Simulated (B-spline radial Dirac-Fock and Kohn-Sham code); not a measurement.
Magnetic form factor of the 4d shell of Rn⁴⁷⁺

System: radon as Rn⁴⁷⁺, [Kr] 4d3.

Input file task.json (cfg lists n, l and occupation; rrms is the nuclear radius in fm):

```json
{"items": [{
  "Z": 86,
  "q": 47,
  "cfg": [[1, 0, 2], [2, 0, 2], [2, 1, 6], [3, 0, 2], [3, 1, 6], [3, 2, 10], [4, 0, 2], [4, 1, 6], [4, 2, 3]],
  "A": 222,
  "rrms": 5.6915,
  "do": ["scatter"],
  "s": [0.0, 0.05, 0.1, 0.15, 0.2, 0.25, 0.3, 0.35, 0.4, 0.45, 0.5, 0.6, 0.7, 0.8, 0.9, 1.0, 1.1, 1.2, 1.4, 1.6, 1.8, 2.0, 2.5, 3.0, 3.5, 4.0, 5.0, 6.0],
  "pz": [0, 0.1, 0.2, 0.3, 0.4, 0.5, 0.6, 0.8, 1.0, 1.2, 1.4, 1.6, 1.8, 2.0, 2.5, 3.0, 4.0, 5.0, 7.0, 10.0, 15.0, 20.0, 30.0, 40.0, 60.0, 100.0],
  "hv_scatter": [1000, 2000, 5000, 10000, 17479.3, 20000, 100000, 1000000]
}]}
```

Command: `python xray_run.py task.json out`

Level of theory: relativistic Hartree-Fock (Dirac-Fock) wave functions, averaged over the configuration; a B-spline atomic structure program. ⟨j_K⟩ is the integral of the 4d radial density with the spherical Bessel function j_K(4πsr), s = sin θ/λ.

| s (Å⁻¹) | ⟨j0⟩ | ⟨j2⟩ | ⟨j4⟩ |
| --- | --- | --- | --- |
| 0 | 1.0000 | 0.0000 | 0.0000 |
| 0.05 | 0.9976 | 0.0010 | 0.0000 |
| 0.1 | 0.9904 | 0.0038 | 0.0000 |
| 0.15 | 0.9785 | 0.0085 | 0.0000 |
| 0.2 | 0.9621 | 0.0150 | 0.0001 |
| 0.25 | 0.9414 | 0.0232 | 0.0002 |
| 0.3 | 0.9166 | 0.0328 | 0.0004 |
| 0.35 | 0.8880 | 0.0438 | 0.0007 |
| 0.4 | 0.8559 | 0.0560 | 0.0012 |
| 0.45 | 0.8208 | 0.0691 | 0.0019 |
| 0.5 | 0.7830 | 0.0829 | 0.0028 |
| 0.6 | 0.7013 | 0.1117 | 0.0056 |
| 0.7 | 0.6141 | 0.1407 | 0.0097 |
| 0.8 | 0.5251 | 0.1679 | 0.0154 |
| 0.9 | 0.4374 | 0.1920 | 0.0226 |
| 1 | 0.3540 | 0.2116 | 0.0315 |
| 1.1 | 0.2771 | 0.2258 | 0.0417 |
| 1.2 | 0.2087 | 0.2341 | 0.0529 |
| 1.4 | 0.1008 | 0.2331 | 0.0768 |
| 1.6 | 0.0326 | 0.2116 | 0.0994 |

Radial moments of the shell: ⟨r²⟩ = 0.1306, ⟨r⁴⟩ = 0.02485, ⟨r⁶⟩ = 0.006184 in powers of bohr.

Values without a named source are computed, but for edge energies of neutral atoms, which are taken from tables.
